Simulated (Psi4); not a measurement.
Input for Psi4:
```
memory 2 GB

molecule mol {
-1 1
O     1.389920   -0.281761   -0.581483
S    -0.134456    0.024009    0.020263
O     0.121200   -0.014390    1.458586
O    -0.970632   -1.053488   -0.469618
O    -0.493940    1.335434   -0.483789
H     1.778901   -0.270498    0.286219
}

set {
  basis sto-3g
  reference rks
}

energy('pbe0')
print_variables()
```

What nuclear repulsion energy does PBE0/STO-3G (Psi4) give?

277.0386 Eh

Predict the total energy from PBE0/STO-3G.

-690.1420 Eh

Give the number of basis functions at the level PBE0/STO-3G.

30

A gas-phase anion may not be bound at this level; its values then depend on the basis.
